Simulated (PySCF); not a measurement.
H6InP, neutral, multiplicity 1. Atoms are numbered in the order given.

```xyz
8

In     0.0000     0.0000     0.7537
H      1.4981     0.8649     0.9024
H     -1.4981     0.8649     0.9024
H      0.0000    -1.7298     0.9024
P      0.0000     0.0000    -2.0855
H      1.0599    -0.6119    -2.7855
H      0.0000     1.2239    -2.7855
H     -1.0599    -0.6119    -2.7855
```

Coordinates come from a B3LYP-D3(BJ)/def2-TZVP optimisation. The def2 effective core potentials stand for the cores of In; spin–orbit coupling is left out.

All values below come from C-PCM-B3LYP/def2-SVP (PySCF).

The values are the electrostatic part of the solvation free energy, E(continuum) − E(gas) at the gas-phase geometry, in a cavity of scaled van der Waals radii (PySCF's table); cavitation and dispersion terms are not included. A continuum can't describe solvent molecules that bind to the metal. In vacuum the orbital gap is 6.75 eV. The dipole moment in vacuum is 3.85 D.

```
solvent        ε  ΔG(elec) (kcal/mol)  dipole (D)    gap (eV)
---------  -----  -------------------  ----------  ----------
water      78.36                 -6.0        4.94        7.22
1-octanol   9.86                 -5.4        4.82        7.18
benzene     2.27           (withheld)  (withheld)  (withheld)
```

### Question
What belongs in the gaps? (The exact figures need the calculation; the answer reports its results.)

### Answer

- benzene, ΔG(elec) (kcal/mol): -3.1
- benzene, dipole (D): 4.40
- benzene, gap (eV): 7.02
